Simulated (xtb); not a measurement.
The xtb input:
```
$ xtb mol.xyz --gfn 1 --uhf 2 --etemp 1000 --json

# file mol.xyz
5

Cl    -0.80000000     1.48110000    -0.43510000
C      0.00290000     0.00110000     0.11580000
Cl    -0.90250000    -1.42970000    -0.40560000
Cl     1.66890000    -0.06370000    -0.48340000
H      0.03060000     0.01120000     1.20840000
```

The run sets two unpaired electrons: this is chloroform's triplet, an excited state, at a fixed geometry. The ground state is a singlet.

**Question.** What does this run give for the dipole moment, total energy (a free energy at this electronic temperature), partial charges in atom order?

**Answer.** 
```
Quantity                                                                                                 Value
-----------------------------------------------------------  -------------------------------------------------
dipole moment                                                                                           1.71 D
total energy (a free energy at this electronic temperature)                                      -15.179819 Ha
partial charges in atom order                                Cl1 -0.07, C2 0.16, Cl3 -0.07, Cl4 -0.07, H5 0.04
```
